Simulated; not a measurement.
All-electron atom: the lutetium ion Lu47+ in [Ar] 3d6 (the NIST ground configuration).

All-electron calculation, scalar-relativistic Kohn-Sham, r2SCAN, spin-unpolarised, spherical densities, finite nucleus; meta-GGA in the generalised Kohn-Sham scheme; Fermi nuclear charge, rms radius 5.37 fm. Program: a radial shooting solver on a logarithmic mesh with Libxc functionals.

Energy parts (hartree):
| part | energy |
|---|---|
| total | -12767.9546 |
| kinetic | 14092.7634 |
| electron-nucleus | -28737.0183 |
| Hartree | 2077.3870 |
| exchange-correlation | -201.0867 |

Orbitals (lengths in bohr, moments of r in powers of bohr; r(max) is where P^2 peaks; r(90%) holds 90 % of the orbital's charge):
| orbital | occ. | eigenvalue (hartree) | r(90%) | r(max) | <1/r> |
|---|---|---|---|---|---|
| 1s | 2 | -2427.029 | 0.0351 | 0.01213 | 82.19 |
| 2s | 2 | -494.9217 | 0.126 | 0.06913 | 19.29 |
| 2p | 6 | -447.5382 | 0.118 | 0.05645 | 17.63 |
| 3s | 2 | -179.0550 | 0.298 | 0.1911 | 7.441 |
| 3p | 6 | -164.6686 | 0.300 | 0.1874 | 6.944 |
| 3d | 6 | -148.9723 | 0.277 | 0.1510 | 6.580 |

The highest occupied level is 3d at -4053.7 eV. For comparison, the ionisation energy in NIST's Atomic Spectra Database is 4086 eV (theoretical). In exact Kohn-Sham theory the highest level is minus the ionisation energy, but local and semilocal functionals leave it too shallow, through self-interaction and a potential that decays too fast; potentials with the right tail come closer.

Beside tabulated values, note that spin-unpolarised runs miss the spin-polarisation part of the exchange energy of open shells.

Time and hardware: the run behind this needed 0.06 s of wall time on one thread (processor not recorded).
